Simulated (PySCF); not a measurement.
## Finite-field polarisability of Kr²⁺ (krypton, charge +2)

[Ar] 3d10 4s2 4p4, high-spin 3P determinant. Computed with PySCF 2.14 in aug-cc-pVDZ-PP with ECP10MDF (5s4p3d, 32 functions), with a scalar-relativistic core potential. Frozen: 3s2 3p6 3d10. Energy changes in a uniform field (μhartree):

| axis | F (au) | HF | MP2 | CCSD | CCSD(T) |
| --- | --- | --- | --- | --- | --- |
| x | 0.0052 | -100.049 | -98.703 | -98.459 | -98.525 |
| x | 0.0104 | -400.210 | -394.829 | -393.854 | -394.120 |
| y | 0.0052 | -100.821 | -100.937 | -101.289 | -101.358 |
| y | 0.0104 | -403.325 | -403.791 | -405.200 | -405.477 |

By symmetry the remaining axis equals x.

**Question.** Derive α along x at CCSD(T) from the two fields.

**Answer.** With ΔE = −αF²/2 − γF⁴/24, α = −(16 ΔE(F) − ΔE(2F))/(6F²) = 7.287 bohr³.

**Question.** And the mean polarisability at each level?

**Answer.** The components xx, yy, zz at CCSD(T) are 7.287, 7.497, 7.287, the third axis being equal by symmetry to one of the two computed. Means: HF 7.419, MP2 7.355, CCSD 7.352, CCSD(T) 7.357 bohr³.

A double-zeta set is small for polarisabilities.
